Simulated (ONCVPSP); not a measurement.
**Building the ONCV potential for protactinium (PBEsol, scalar-relativistic).**

ONCVPSP 4.0.1 input, shortened (lines: element, Z, core and valence counts, functional; n l f; lmax; l rc ep ncon nbas qcut; lloc lpopt rc5 dvloc0; l nproj debl; icmod fcfact rcfact), PBEsol, scalar-relativistic:

```
  Pa 91.00   13    5  -116133      upf
    1    0    2.00
    2    0    2.00
    2    1    6.00
    3    0    2.00
    3    1    6.00
    3    2   10.00
    4    0    2.00
    4    1    6.00
    4    2   10.00
    4    3   14.00
    5    0    2.00
    5    1    6.00
    5    2   10.00
    5    3    1.00
    6    0    2.00
    6    1    6.00
    6    2    2.00
    7    0    2.00
    3
    0    2.30    0.00    5    8    6.70
    1    2.25    0.00    4    8    7.10
    2    3.70    0.00    4    9    5.10
    3    1.55    0.00    3    7   12.80
    3    5    1.55    0.00
    0    2    3.30
    1    2    0.60
    2    2    3.60
    3    0    2.00
    0    0.00    0.00
```

All-electron outer shells of the reference configuration (PBEsol, scalar-relativistic, ld1.x):

```csv
shell,level (eV),outermost node (bohr),outermost maximum (bohr)
5d,-97.18,0.43,0.81
6s,-48.40,0.80,1.37
6p,-24.40,0.90,1.63
5f,-5.16,0.45,1.09
7s,-4.54,1.77,3.45
6d,-3.13,1.09,2.37
```

Is a potential produced?

No. ONCVPSP 4.0.1 stopped with "ERROR pspot: first pseudo wave function has node, program will stop": the optimised pseudo-wave of the first projector has a node, so the radial equation cannot be inverted for a potential. It happened in the s channel.

Timing: the ONCVPSP run behind this lasted 0.29 s of wall time on one thread (processor not recorded).
